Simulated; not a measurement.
The structure below was handed to an optimiser as a first guess. C5H5 (charge -1) (intended: SMILES [CH-]1C=CC=C1), flat start with 0.03 A of noise.

```xyz
10

C      1.2838    -0.0034    -0.0107
C      0.4470     1.2099     0.0250
C     -1.0531     0.7811     0.0039
C     -1.0175    -0.7255    -0.0165
C      0.3736    -1.2746     0.0189
H      2.3414    -0.0292     0.0050
H      0.7200     2.2541    -0.0035
H     -1.8810     1.4178     0.0287
H     -1.9369    -1.3903    -0.0284
H      0.7228    -2.2399    -0.0225
```
Charge -1, spin multiplicity 1.

Task: Describe the outcome of relaxing it with PBE0-D3(BJ)/def2-TZVPD, restricted as run.

Result: After 5 energy evaluations the energy has fallen by 34.2 kcal/mol and the intended bonds are there. The end point (D5h): minimum.

Final geometry:
```xyz
10

C      1.1977    -0.0109     0.0008
C      0.3805     1.1356     0.0093
C     -0.9625     0.7128     0.0049
C     -0.9753    -0.6951    -0.0062
C      0.3597    -1.1423    -0.0087
H      2.2832    -0.0209     0.0013
H      0.7252     2.1650     0.0176
H     -1.8349     1.3589     0.0096
H     -1.8594    -1.3252    -0.0122
H      0.6858    -2.1778    -0.0164
```

Bonds are judged by distance (1.2 times the sum of covalent radii, 1.32 for bridging hydrogen, 1.5 where pieces are held stiffly; atoms across a flat four-ring of two O, N, S or halogen bridges, and doubly bridged s-block atoms, are not joined).
